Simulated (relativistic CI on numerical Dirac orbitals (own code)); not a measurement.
# Cf⁵⁺ (5f7) in a crystal field

Calculated by Dirac-Coulomb-Breit CI, separate exchange-only KLI orbitals for each configuration, model QED (radiative potential, 1s self-energy scaled to tabulated hydrogen-like ionisation energies), valence Slater integrals scaled by 0.75, one configuration in a parametric crystal field (own radial code).

Field parameters in Wybourne normalisation; cubic f-shell fields have B⁴₄ = √(5/14) B⁴₀ and B⁶₄ = −√(7/2) B⁶₀. The field is a parameter set, without covalency.

S and J are read from ⟨S²⟩ = S(S + 1) and ⟨J²⟩ = J(J + 1) of each level; they are not fictitious spins.

Oh, B40 = -7860, B60 = 2360 cm⁻¹, the lowest 10 levels:

```tsv
E (cm⁻¹)	Degeneracy	Irrep	S	J
0.0	2	Γ6	3.14	3.51
23.4	4	Γ8	3.14	3.51
144	2	Γ7	3.16	3.51
15455	4	Γ8	1.95	3.60
15602	2	Γ6	1.98	3.64
17839	2	Γ7	1.99	3.49
21363	4	Γ8	2.24	3.03
21768	2	Γ7	2.27	3.38
22580	2	Γ6	2.22	3.77
22697	4	Γ8	2.19	4.10
```

Principal g values of the ground doublet: 4.38, 4.38, 4.38.

D3d, B20 = 8140, B40 = -3670, B43 = 4210, B60 = -460, B63 = -290, B66 = 1520 cm⁻¹, the lowest 10 levels:

```tsv
E (cm⁻¹)	Degeneracy	Irrep	S	J
0.0	2	Γ4	3.11	3.50
290	2	Γ4	3.15	3.50
423	2	Γ5+Γ6	3.16	3.50
474	2	Γ4	3.17	3.50
14289	2	Γ4	2.00	3.51
16527	2	Γ4	1.96	3.53
17392	2	Γ5+Γ6	1.96	3.53
17651	2	Γ4	1.96	3.52
20458	2	Γ4	2.23	2.73
21909	2	Γ5+Γ6	2.10	4.32
```

Principal g values of the ground doublet: 0.08, 0.08, 13.01.

The next free-ion level lies 16371 cm⁻¹ above the lowest; the field splits the ground level into components whose J stays near 7/2 as long as their spread is small against that gap.

Levels of this model without a field, named by their leading LS term (the scale mimics covalency, so terms lie below those of the real free ion): 8S°_7/2 0, 4D°_7/2 16371, 6P°_5/2 22179, 6I°_7/2 23369, 6I°_9/2 24258, 6P°_3/2 25485, 6I°_17/2 26531, 6I°_11/2 27568 cm⁻¹.
